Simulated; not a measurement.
Problem. Coulomb parameter of the 5f shell of the protactinium ion Pa+ in the model configuration [Rn] 5f1 6d1 7s2, as a second difference U = [E(n + 0.5) + E(n - 0.5) - 2 E(n)] / (0.5)^2 with all orbitals relaxed. "Bare": the charge of the atom changes with n. "Screened": the 6d shell takes up the change at fixed total charge, which measures U(5f,5f) + U(6d,6d) - 2 U(5f,6d). Calculated with a radial shooting solver on a logarithmic mesh with Libxc functionals: scalar-relativistic Kohn-Sham, PBE, spin-unpolarised, spherical densities, finite nucleus; Fermi nuclear charge, rms radius 5.6995 fm. Estimate both.

Solution. U(bare) = 11.482 eV, U(screened by 6d) = 2.203 eV, against the Slater integral F0(5f,5f) = 17.085 eV with frozen orbitals.

Time and hardware: 5 timed runs behind this needed 0.2 s of wall time each, on one thread (processor not recorded).
